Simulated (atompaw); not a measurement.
## LDA (PW92) PAW (atompaw) dataset for Mn, non-relativistic all-electron reference.

manganese (Mn), PAW, made with atompaw 4.2.0.5 (LDA (PW92), non-relativistic). Core [Ar], reference 3d5 4s1.75 4p0.25. Waves: 4s (bound): rc 2.75 bohr; 4s channel at 4.75 Ry: rc 2.75 bohr; 4p (bound): rc 3.00 bohr; 4p channel at 1.75 Ry: rc 3.00 bohr; 3d (bound): rc 2.00 bohr; 3d channel at -0.25 Ry: rc 2.00 bohr. Local part: vpsmatchnc scheme with l = 3 at 0 Ry, radius 2.00 bohr. Core correction: smooth core density matched at 1.85 bohr. Augmentation charge: sinc compensation charge, radius 2.65 bohr; PAW radius 3.00 bohr; waves and projectors: custom rrkj vanderbiltortho.

All-electron outer shells of the reference configuration (LDA (PW92), non-relativistic, ld1.x):

| shell | level (eV) | outermost node (bohr) | outermost maximum (bohr) |
| --- | --- | --- | --- |
| 3p | -54.60 | 0.31 | 0.75 |
| 3d | -7.65 | – | 0.75 |
| 4s | -5.46 | 1.07 | 2.51 |
| 4p | -1.71 | 1.16 | 3.38 |

(1) Is a potential produced?

Answers

(1) No. atompaw 4.2.0.5 stopped with "atompaw: The overlap operator has at least one negative eigenvalue!": the overlap operator built from these waves and projectors is not positive definite.

The atompaw run behind this lasted 0.65 s of wall time on one thread (processor not recorded).
